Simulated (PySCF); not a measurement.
Geometry:
```csv
atom,x (Å),y (Å),z (Å)
C1,-2.190,-1.722,0.192
Si2,-2.202,0.160,-0.045
C3,-0.388,0.757,0.234
C4,-0.310,2.230,0.240
N5,-0.448,2.884,1.307
O6,0.285,0.167,-0.872
C7,1.661,0.059,-0.696
C8,2.359,-1.048,-1.416
C9,2.211,-1.106,0.077
H10,-1.920,-1.996,1.208
H11,-3.170,-2.143,-0.012
H12,-1.480,-2.194,-0.481
H13,-2.563,0.512,-1.421
H14,-3.075,0.834,0.920
H15,-0.007,0.363,1.183
H16,-0.173,2.669,-0.760
H17,-0.432,3.896,1.202
H18,2.167,1.018,-0.592
H19,1.743,-1.707,-2.008
H20,3.332,-0.851,-1.838
H21,3.084,-0.951,0.693
H22,1.503,-1.815,0.481
```

[PySCF 2.14.0 with density-fitted response routines: PBE0/pcSseg-1 with gauge-including orbitals; GFN2-xTB geometry; no solvent model; non-relativistic Hamiltonian; one averaged value for each set of equivalent atoms; one conformer]

Shifts are taken against calculated references (same method and geometry level): ¹³C (σref 186.93), ¹H (σref 31.72), ²⁹Si (σref 349.16) vs TMS; NH3 for ¹⁵N (σref 267.73); H2O for ¹⁷O (σref 336.08).

| atoms | nucleus | count | Hirshfeld charge | δ (ppm) |
| --- | --- | --- | --- | --- |
| H13 | ¹H | 1 | -0.08 | 4.07 |
| C1 | ¹³C | 1 | -0.21 | -7.9 |
| H22 | ¹H | 1 | 0.05 | 0.48 |
| C4 | ¹³C | 1 | 0.04 | ? |
| O6 | ¹⁷O | 1 | -0.12 | 61.0 |
| C8 | ¹³C | 1 | -0.09 | ? |
| H19 | ¹H | 1 | 0.05 | 0.88 |
| C9 | ¹³C | 1 | -0.10 | 7.5 |
| N5 | ¹⁵N | 1 | -0.24 | 352.7 |
| C7 | ¹³C | 1 | 0.03 | 57.7 |
| Si2 | ²⁹Si | 1 | 0.34 | ? |
| H17 | ¹H | 1 | 0.11 | 10.85 |
| H16 | ¹H | 1 | 0.04 | 8.69 |
| H10/H11/H12 | ¹H | 3 | 0.04 | 0.18 |
| H14 | ¹H | 1 | -0.08 | 4.06 |
| H15 | ¹H | 1 | 0.04 | 4.02 |
| H18 | ¹H | 1 | 0.04 | ? |
| C3 | ¹³C | 1 | -0.05 | ? |
| H21 | ¹H | 1 | 0.05 | ? |
| H20 | ¹H | 1 | 0.05 | 0.61 |

Q: Fill in the missing shifts.

A: 
- C4: 182.1 ppm, carbon bonded to C, N, H
- C3: 82.7 ppm, carbon bonded to C, O, Si, H
- C8: 9.0 ppm, carbon bonded to 2 C, 2 H
- H18: 3.38 ppm, hydrogen on a carbon bonded to 2 C, O
- H21: 0.33 ppm, hydrogen on a carbon bonded to 2 C
- Si2: -34.7 ppm, silicon bonded to 2 C, 2 H

OH/NH shifts are gas-phase values; hydrogen bonding in solution moves them, usually downfield. Shifts are as computed. Against solution values, carbons near 30 ppm lie about +3 ppm off and those near 130 ppm about +5 ppm. Of 1309 compounds with measured shifts, 239 miss one by over three times the rms of a fit or turn the order of signals round; such compounds aren't used in these exercises. Experimental scales use liquid or dissolved standards, which lie at an offset from isolated NH3 (liquid NH3: subtract about 20 ppm) and H2O (liquid H2O: subtract about 36 ppm). Unscaled 15N shifts of sp2 nitrogen come out 20 to 40 ppm too high even then.

Time and hardware: the PBE0/pcSseg-1 NMR shielding run behind this (22 atoms in its input) took 87 s of wall time on one thread of Arm Neoverse N1, with a peak memory of 1 GiB. The host was shared with other jobs, which can slow a run.
